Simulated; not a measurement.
A set of 12 reactions (bond dissociation), with CCSD(T)/CBS values in kJ/mol:

| reaction | ΔE |
| --- | --- |
| `O[SiH](F)CF` → `[CH2]F`• + `O[SiH]F`• | 387.3 |
| `[CH3][SnH]([F])[I]` → F• + `[CH3][SnH][I]`• | 509.2 |
| `C[Te]CO` → `[CH2]O`• + `C[Te]`• | 252.3 |
| `N[SiH](O)[GaH2]` → `[GaH2]`• + `N[SiH]O`• | 314.9 |
| `CB(F)C[SiH3]` → `[CH2]B(C)F`• + `[SiH3]`• | 371.8 |
| `FC[CH2][GeH3]` → `[CH2]F`• + `[CH2][GeH3]`• | 407.4 |
| `[OH][GeH]([Cl])[GeH3]` → Cl• + `[OH][GeH][GeH3]`• | 425.5 |
| `N[SiH]([SiH3])[InH2]` → `[InH2]`• + `N[SiH][SiH3]`• | 259.6 |
| `C[Te]CO` → `[CH2][Te]C`• + `[OH]`• | 396.5 |
| `FC[CH2][GeH3]` → `[CH2][CH2][GeH3]`• + F• | 480.5 |
| `C[O][Sb]([F])[SiH3]` → `C[O][Sb][F]`• + `[SiH3]`• | 240.2 |
| `O[SiH](F)CF` → `[CH2][SiH](O)F`• + F• | 446.9 |

Calculated with an electronic-structure code (gas phase, PBE0-D4/def2-TZVP geometries, no zero-point term in ΔE). CCSD(T)/CBS is the MP2 limit (def2-TZVPP, def2-QZVPP) plus CCSD(T) − MP2 in def2-TZVPP, frozen cores. This one scheme is used for every species, atoms too. DFT in def2-TZVPP. HSE06 is defined as in plane-wave codes. Open shells (•) are unrestricted, without spin–orbit coupling. Spin–orbit coupling would lower the free atoms: a little for Cl, F. Elements past krypton have def2 core potentials. Bonds to Ga, Ge, I, In, Sb, Sn, Te are less sure, by a few kJ/mol each and by 10 to 20 or more in all where they break to atoms, as the def2 sets lack core-valence functions. Scalar relativity is left out up to krypton. Each species was taken in one conformer, which may not be the lowest.

Give the mean, mean absolute and largest difference (level minus CCSD(T)/CBS, kJ/mol) for: B97M-V, HSE06-D4, BHLYP-D4, revPBE, BLYP, PBE0, r2SCAN0, BHLYP, CAM-B3LYP, CCSD(T)/def2-SVP, SCS-MP2/def2-TZVPP, CCSD/def2-TZVPP, HF/def2-QZVPP, MP2/def2-QZVPP. (Estimate.)

The calculation gave: 
```csv
level,mean,mean absolute,largest
B97M-V,-13.8,13.8,-21.6
HSE06-D4,-17.8,17.8,-33.5
BHLYP-D4,-34.9,34.9,-57.2
revPBE,-39.3,39.3,-55.4
BLYP,-38.5,38.5,-55.1
PBE0,-23.5,23.5,-35.2
r2SCAN0,-37.1,37.1,-48.0
BHLYP,-43.8,43.8,-59.9
CAM-B3LYP,-24.1,24.1,-41.8
CCSD(T)/def2-SVP,-29.5,29.5,-57.3
SCS-MP2/def2-TZVPP,-3.2,6.2,-13.0
CCSD/def2-TZVPP,-25.0,25.0,-38.3
HF/def2-QZVPP,-137.8,137.8,-193.1
MP2/def2-QZVPP,13.1,14.4,32.6
```

The largest T1 diagnostic in the set is 0.019, for `[CH2][Te]C`• (customary mark 0.045).

CCSD(T)/CBS is a level of theory with its own doubt, and the functionals carry their triple-zeta basis error, so these figures describe this set and don't rank the functionals.

Wall-clock times of runs on species here (2 to 13 atoms): PBE0-D4/def2-TZVPP single point (27 runs), 0.41 to 12 s each; HSE06-D4/def2-TZVPP single point (9 runs), 0.95 to 17 s each; B97M-V/def2-TZVPP single point (27 runs), 0.96 to 35 s each; MP2/def2-QZVPP single point (22 runs), 3.6 to 43 s each; PBE0-D4/def2-TZVP relaxation (27 runs), 1.4 to 76 s each; PBE0-D4/def2-TZVP vibrational analysis (26 runs), 2.7 s to 3.1 min each. They ran on 2 to 4 threads of various AMD EPYC, Arm Neoverse and Intel Xeon processors (where recorded). Some hosts were shared, and the program was a development build.
